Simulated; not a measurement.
Rn, 86 electrons, occupied as [Rn] (the NIST ground configuration). Method: scalar-relativistic Kohn-Sham, Slater X-alpha with alpha = 0.667, spin-polarised, spherical densities, finite nucleus; Fermi nuclear charge, rms radius 5.6915 fm; computed with a radial shooting solver on a logarithmic mesh with Libxc functionals.

Normalised radial functions P(r) = r R(r), r in bohr:

| r | 5p |
|---|---|
| 0.00107 | 0.0042 |
| 0.001688 | 0.0088 |
| 0.002663 | 0.0183 |
| 0.004202 | 0.0377 |
| 0.00663 | 0.0752 |
| 0.01046 | 0.1422 |
| 0.0165 | 0.2426 |
| 0.02604 | 0.3423 |
| 0.04108 | 0.3189 |
| 0.06481 | 0.0062 |
| 0.1014 | -0.4402 |
| 0.1601 | -0.2830 |
| 0.2525 | 0.5833 |
| 0.3984 | 0.3566 |
| 0.6286 | -1.0092 |
| 0.9918 | -1.1035 |
| 1.565 | -0.3251 |
| 2.469 | -0.0260 |
| 3.895 | -0.0004 |
| 6.146 | 0.0000 |

5p: eigenvalue -126.34 eV, 3 radial nodes at r = 0.0652, 0.187, 0.450 bohr, <r> = 0.871 bohr, 90 % of the charge inside 1.25 bohr.

Timing: the run behind this took 0.38 s on one thread (processor not recorded).
